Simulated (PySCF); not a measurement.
Isomers of C4H11FSi2.

All values: PBE0/pcSseg-1 (PySCF) at GFN2-xTB geometries, gas phase, one conformer each.

Problem. Rank by the highest Hirshfeld charge on any atom, highest value first.
A. `[CH3:1][C@@H:2]1[SiH2:3][CH2:4][Si@H:5]1[CH2:6][F:7]` with C4–Si5–C6–F7 -70°
B. `[F:1][CH2:2]/[C:3](=[CH:4]\[SiH3:5])[CH2:6][SiH3:7]` with F1–C2–C3–C4 28°, C2–C3–C6–Si7 89°
C. `[F:1][C@H:2]1[CH2:3][CH2:4][SiH2:5][CH2:6][SiH2:7]1` with F1–C2–C3–C4 57°, C2–C3–C4–Si5 67°, C3–C4–Si5–C6 -56°, C4–Si5–C6–Si7 45°

Solution. A (+0.366 e), C (+0.340 e), B (+0.323 e).

Problem. Rank by the highest IAO charge on any atom, lowest value first.
A. `[CH2:1]=[CH:2][CH2:3][CH2:4][SiH2:5][SiH2:6][F:7]` with C1–C2–C3–C4 -116°, C2–C3–C4–Si5 179°, C3–C4–Si5–Si6 180°, C4–Si5–Si6–F7 -171°
B. `[CH3:1][CH2:2][Si@@H:3]1[CH2:4][SiH2:5][C@H:6]1[F:7]` with C1–C2–Si3–C4 47°
C. `[F:1][CH2:2]/[C:3](=[CH:4]\[SiH3:5])[CH2:6][SiH3:7]` with F1–C2–C3–C4 28°, C2–C3–C6–Si7 89°
D. `[F:1][C@H:2]1[CH2:3][CH2:4][SiH2:5][CH2:6][SiH2:7]1` with F1–C2–C3–C4 57°, C2–C3–C4–Si5 67°, C3–C4–Si5–C6 -56°, C4–Si5–C6–Si7 45°

Solution. C (+0.614 e), D (+0.756 e), A (+0.811 e), B (+0.889 e).

Problem. Rank by HOMO–LUMO gap, highest first.
A. `[F:1][C@H:2]1[CH2:3][CH2:4][SiH2:5][CH2:6][SiH2:7]1` with F1–C2–C3–C4 57°, C2–C3–C4–Si5 67°, C3–C4–Si5–C6 -56°, C4–Si5–C6–Si7 45°
B. `[CH2:1]=[CH:2][CH2:3][CH2:4][SiH2:5][SiH2:6][F:7]` with C1–C2–C3–C4 -116°, C2–C3–C4–Si5 179°, C3–C4–Si5–Si6 180°, C4–Si5–Si6–F7 -171°
C. `[CH3:1][C@@H:2]1[SiH2:3][CH2:4][Si@H:5]1[CH2:6][F:7]` with C4–Si5–C6–F7 -70°
D. `[CH3:1][CH2:2][Si@@H:3]1[CH2:4][SiH2:5][C@H:6]1[F:7]` with C1–C2–Si3–C4 47°

Solution. A (8.52 eV), C (7.42 eV), D (7.24 eV), B (6.73 eV).

All values together:

```
                  SMILES  μ (D)  HOMO (eV)  LUMO (eV)  lowest IAO charge (e)  highest IAO charge (e)  lowest Hirshfeld charge (e)  highest Hirshfeld charge (e)
 F[C@H]1CC[SiH2]C[SiH2]1   1.21      -7.80       0.72             -0.829 (C)             +0.756 (Si)                   -0.248 (C)                   +0.340 (Si)
  FC/C(=C\[SiH3])C[SiH3]   2.61      -7.21      -0.56             -0.538 (C)             +0.614 (Si)                   -0.159 (C)                   +0.323 (Si)
CC[Si@@H]1C[SiH2][C@H]1F   2.40      -7.28      -0.04             -0.835 (C)             +0.889 (Si)                   -0.258 (C)                   +0.367 (Si)
C[C@@H]1[SiH2]C[Si@H]1CF   1.81      -7.53      -0.11             -0.832 (C)             +0.892 (Si)                   -0.257 (C)                   +0.366 (Si)
      C=CCC[SiH2][SiH2]F   2.23      -7.56      -0.83             -0.551 (F)             +0.811 (Si)                   -0.219 (F)                   +0.340 (Si)
```

Conformers: `[F:1][C@H:2]1[CH2:3][CH2:4][SiH2:5][CH2:6][SiH2:7]1` with F1–C2–C3–C4 57°, C2–C3–C4–Si5 67°, C3–C4–Si5–C6 -56°, C4–Si5–C6–Si7 45°; `[F:1][CH2:2]/[C:3](=[CH:4]\[SiH3:5])[CH2:6][SiH3:7]` with F1–C2–C3–C4 28°, C2–C3–C6–Si7 89°; `[CH3:1][CH2:2][Si@@H:3]1[CH2:4][SiH2:5][C@H:6]1[F:7]` with C1–C2–Si3–C4 47°; `[CH3:1][C@@H:2]1[SiH2:3][CH2:4][Si@H:5]1[CH2:6][F:7]` with C4–Si5–C6–F7 -70°; `[CH2:1]=[CH:2][CH2:3][CH2:4][SiH2:5][SiH2:6][F:7]` with C1–C2–C3–C4 -116°, C2–C3–C4–Si5 179°, C3–C4–Si5–Si6 180°, C4–Si5–Si6–F7 -171°.

Time and hardware: 5 timed runs behind this (PBE0/pcSseg-1 NMR shielding; inputs of 18 atoms) took 37 to 69 s of wall time each (median 50 s), on one thread of Arm Neoverse N1 or Arm Neoverse V1 (where recorded). Some hosts were shared with other jobs, which can slow a run.
